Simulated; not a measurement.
Reaction (cleavage of the Si–Zn bond): `[CH3][Zn][SiH2]Cl` + H–F → `F[SiH2]Cl` + `[CH3][ZnH]`

Gas-phase electronic energies from the program, PBE0-D4/def2-TZVP geometries. CCSD(T)/CBS is the MP2 limit (def2-TZVPP, def2-QZVPP) plus CCSD(T) − MP2 in def2-TZVPP, frozen cores. This one scheme is used for every species. Functionals use def2-TZVPP. Scalar relativity is left out up to krypton. Each species was taken in one conformer, which may not be the lowest.

`[CH3][Zn][SiH2]Cl`:

```xyz
9

C    -0.619    0.248   -2.122
Zn   -0.111   -0.056   -0.266
Si    0.530   -0.379    2.006
Cl    1.429    1.375    2.688
H    -1.670   -0.005   -2.285
H    -0.014   -0.363   -2.796
H    -0.477    1.296   -2.395
H    -0.596   -0.653    2.942
H     1.528   -1.463    2.227
```

H–F:

```xyz
2

F     0.107   -0.316    0.317
H    -0.107    0.316   -0.317
```

`F[SiH2]Cl`:

Cartesian coordinates in Å:
```
F 1.085 0.811 0.838
Si -0.049 -0.029 0.106
Cl 0.253 0.071 -1.904
H -1.354 0.582 0.423
H 0.065 -1.435 0.537
```

`[CH3][ZnH]`:

```xyz
6

C    -0.631   -0.319    0.032
Zn    1.099    0.556   -0.056
H    -1.346    0.153   -0.647
H    -0.553   -1.374   -0.245
H    -1.046   -0.269    1.043
H     2.476    1.253   -0.127
```

Task: Is it downhill or uphill in electronic energy at CCSD(T)/CBS, and by how much? (Best estimate.)

Result: The calculation gave: Downhill: ΔE = -27.3 kcal/mol.

Task: What do these levels give: LDA (SPW92), BLYP-D4, r2SCAN, PBE0, HF/def2-QZVPP, MP2/def2-QZVPP? (Estimate.)

Result: Computed: LDA (SPW92) -25.7, BLYP-D4 -27.9, r2SCAN -29.1, PBE0 -25.4, HF/def2-QZVPP -34.5, MP2/def2-QZVPP -28.8 kcal/mol.

Largest T1 diagnostic among the species: 0.014.

From BLYP to BHLYP (50 % exact exchange), in def2-TZVPP and without D4, ΔE moves by −2.5 kcal/mol. The D4 term adds +1.0 kcal/mol with B3LYP and +0.6 kcal/mol with PBE0; it sums over pairs of atoms, weighted by their polarisabilities, and B3LYP, whose exchange is more repulsive, gets the larger term. In def2-TZVPP, CCSD(T) changes the Hartree–Fock value by +5.3 kcal/mol (the triples alone add +0.7 kcal/mol) and MP2 changes it by +4.5 kcal/mol.

B3LYP here is the variant with VWN-RPA as its local correlation; programs differ in this.

Wall times of runs on species here (2 to 9 atoms): BLYP-D4/def2-TZVPP single point (4 runs), 0.15 to 2.4 s each on 2 to 4 threads; CCSD(T)/def2-TZVPP single point (2 runs), 0.25 to 6.5 s each on 2 threads; CCSD(T)/def2-QZVPP single point (2 runs), 0.75 to 14 s each on 2 threads, plus one NVIDIA H100 GPU for one of the runs; PBE0-D4/def2-TZVP vibrational analysis (4 runs), 1.2 s to 2.1 min each on 2 to 4 threads. They ran on various AMD EPYC and Arm Neoverse processors (where recorded). Some hosts and some GPUs were shared, so the times are rough. The program was a development build.
